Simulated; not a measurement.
Species: Pu4+. Configuration: [Xe] 4f14 5d10 5f4 6p6 7p2 (not the ground configuration).

All-electron calculation, Dirac Kohn-Sham, exchange-only B88, spin-unpolarised, spherical densities, point nucleus; open shells fill j = l - 1/2 first. Program: a radial shooting solver on a logarithmic mesh with Libxc functionals.

Energy parts (eV):
total: -807656.65
kinetic: 1003929.92
electron-nucleus: -2093380.19
Hartree: 295196.38
exchange: -13402.77

Orbitals (lengths in bohr, moments of r in powers of bohr):
1s1/2: occ. 2; eigenvalue (eV) -122170.5; <r^4> 1.739e-07
2s1/2: occ. 2; eigenvalue (eV) -23047.82; <r^4> 0.00002335
2p1/2: occ. 2; eigenvalue (eV) -22234.49; <r^4> 0.00001329
2p3/2: occ. 4; eigenvalue (eV) -17968.39; <r^4> 0.00002605
3s1/2: occ. 2; eigenvalue (eV) -5899.258; <r^4> 0.0008303
3p1/2: occ. 2; eigenvalue (eV) -5530.979; <r^4> 0.0007023
3p3/2: occ. 4; eigenvalue (eV) -4542.343; <r^4> 0.001146
3d3/2: occ. 4; eigenvalue (eV) -3966.901; <r^4> 0.0007211
3d5/2: occ. 6; eigenvalue (eV) -3768.923; <r^4> 0.0008285
4s1/2: occ. 2; eigenvalue (eV) -1562.919; <r^4> 0.01667
4p1/2: occ. 2; eigenvalue (eV) -1396.226; <r^4> 0.01690
4p3/2: occ. 4; eigenvalue (eV) -1135.593; <r^4> 0.02630
4d3/2: occ. 4; eigenvalue (eV) -872.5223; <r^4> 0.02725
4d5/2: occ. 6; eigenvalue (eV) -824.9624; <r^4> 0.03074
4f5/2: occ. 6; eigenvalue (eV) -478.8543; <r^4> 0.03154
4f7/2: occ. 8; eigenvalue (eV) -466.2258; <r^4> 0.03342
5s1/2: occ. 2; eigenvalue (eV) -392.6624; <r^4> 0.2913
5p1/2: occ. 2; eigenvalue (eV) -326.8863; <r^4> 0.3461
5p3/2: occ. 4; eigenvalue (eV) -263.2510; <r^4> 0.5403
5d3/2: occ. 4; eigenvalue (eV) -167.0490; <r^4> 0.8715
5d5/2: occ. 6; eigenvalue (eV) -157.4721; <r^4> 0.9900
6s1/2: occ. 0; eigenvalue (eV) -99.3506; <r^4> 5.806
6p1/2: occ. 2; eigenvalue (eV) -78.6728; <r^4> 8.399
6p3/2: occ. 4; eigenvalue (eV) -66.1083; <r^4> 13.29
5f5/2: occ. 4; eigenvalue (eV) -54.4183; <r^4> 4.418
5f7/2: occ. 0; eigenvalue (eV) -53.0713; <r^4> 4.747
6d3/2: occ. 0; eigenvalue (eV) -40.2394; <r^4> 35.03
6d5/2: occ. 0; eigenvalue (eV) -38.8195; <r^4> 39.44
7p1/2: occ. 2; eigenvalue (eV) -29.2089; <r^4> 162.1
7p3/2: occ. 0; eigenvalue (eV) -26.2563; <r^4> 232.2
6f5/2: occ. 0; eigenvalue (eV) -18.3969; <r^4> 299.7
6f7/2: occ. 0; eigenvalue (eV) -18.2484; <r^4> 310.9

The highest occupied level is 7p1/2 at -29.209 eV. The configuration is held as typed, so some empty levels lie below it. The density falls to 0.001 e/bohr^3 at r = 4.52 bohr. Summed over all electrons, <r^2> = 62.24 bohr^2, which gives a Langevin (diamagnetic) susceptibility term of -49.3 x 10^-6 cm^3/mol.

Time and hardware: the calculation behind this took 0.18 s on one thread (processor not recorded).
